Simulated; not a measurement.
Reactions of `ClCC1CO1`.

Gas-phase electronic energies from the program, PBE0-D4/def2-TZVP geometries. CBS: MP2 limit from def2 TZ/QZ plus the TZ coupled-cluster correction, frozen cores. This one scheme is used for every species. Functionals use def2-TZVPP. Scalar relativity is left out up to krypton. One conformer a species, not always the lowest. Close contacts that the SMILES don't draw, and that count in the energies: Cl···Al 2.56 Å in `[AlH2][SiH]([SiH3])CCl`.

```csv
reaction,CCSD/CBS(def2) (eV),PBE-D4 (eV),CCSD(T)/CBS(def2) (eV)
`ClCC1CO1` + `[AlH2][SiH2][SiH3]` → `[AlH2][SiH]([SiH3])CCl` + `C1CO1`,-0.23,-0.31,-0.27
`ClCC1CO1` + `O=CO` → `O=COCC1CO1` + HCl,0.16,0.20,0.15
`ClCC1CO1` + `[F][ZnH]` → `[F][Zn][CH]1CO1` + `CCl`,0.11,0.07,0.10
`ClCC1CO1` + HCl → `ClCCl` + `C1CO1`,0.58,0.49,0.57
`ClCC1CO1` + `BC` → `BCC1CO1` + `CCl`,0.08,0.09,0.09
```

Largest T1 diagnostic: 0.018, for `[F][ZnH]`.

Wall-clock times of runs on species here: PBE0-D4/def2-TZVP vibrational analysis (11 runs), 1.5 s to 3.1 min each. They ran on 2 to 4 threads of various AMD EPYC, Arm Neoverse and Intel Xeon processors (where recorded). Some shared hosts; development build.
